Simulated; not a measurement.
All-electron atom: Cm LXVII in [Ar] 3d10 4s2 (the NIST ground configuration).

Calculated with a radial shooting solver on a logarithmic mesh with Libxc functionals: scalar-relativistic Kohn-Sham, PBE, spin-polarised, spherical densities, point nucleus.

Energy parts (eV):
| part | energy |
|---|---|
| total | -743322.20 |
| kinetic | 912377.76 |
| electron-nucleus | -1757454.19 |
| Hartree | 111069.32 |
| exchange-correlation | -9315.09 |

Orbitals (lengths in bohr, moments of r in powers of bohr; r(max) is where P^2 peaks; r(90%) holds 90 % of the orbital's charge):
[
 {"orbital": "1s", "occ.": "2", "eigenvalue (eV)": "-133282.2", "r(90%)": "0.0238", "<r>": "0.01277", "r(max)": "0.007485"},
 {"orbital": "2s", "occ.": "2", "eigenvalue (eV)": "-28736.16", "r(90%)": "0.0838", "<r>": "0.05351", "r(max)": "0.04506"},
 {"orbital": "2p", "occ.": "6", "eigenvalue (eV)": "-24246.13", "r(90%)": "0.0827", "<r>": "0.05050", "r(max)": "0.03902"},
 {"orbital": "3s", "occ.": "2", "eigenvalue (eV)": "-10273.12", "r(90%)": "0.199", "<r>": "0.1360", "r(max)": "0.1268"},
 {"orbital": "3p", "occ.": "6", "eigenvalue (eV)": "-9022.498", "r(90%)": "0.209", "<r>": "0.1403", "r(max)": "0.1303"},
 {"orbital": "3d", "occ.": "10", "eigenvalue (eV)": "-8065.658", "r(90%)": "0.195", "<r>": "0.1271", "r(max)": "0.1061"},
 {"orbital": "4s", "occ.": "2", "eigenvalue (eV)": "-5106.629", "r(90%)": "0.378", "<r>": "0.2675", "r(max)": "0.2657"},
 {"orbital": "4p", "occ.": "0", "eigenvalue (eV)": "-4633.771", "r(90%)": "0.399", "<r>": "0.2801", "r(max)": "0.2797"},
 {"orbital": "4d", "occ.": "0", "eigenvalue (eV)": "-4253.013", "r(90%)": "0.400", "<r>": "0.2754", "r(max)": "0.2724"},
 {"orbital": "5s", "occ.": "0", "eigenvalue (eV)": "-3052.435", "r(90%)": "0.616", "<r>": "0.4440", "r(max)": "0.4628"}
]

The highest occupied level is 4s at -5106.6 eV. Summed over all electrons, <r^2> = 0.5538 bohr^2, which gives a Langevin (diamagnetic) susceptibility term of -0.439 x 10^-6 cm^3/mol. For comparison, the ionisation energy in NIST's Atomic Spectra Database is 5110 eV (theoretical). In exact Kohn-Sham theory the highest level is minus the ionisation energy, but local and semilocal functionals leave it too shallow, through self-interaction and a potential that decays too fast; potentials with the right tail come closer. The density falls to 0.001 e/bohr^3 at r = 0.66 bohr.

Beside tabulated values, note that scalar-relativistic runs lack spin-orbit coupling.

The run behind this took 0.17 s of wall time on one thread (processor not recorded).
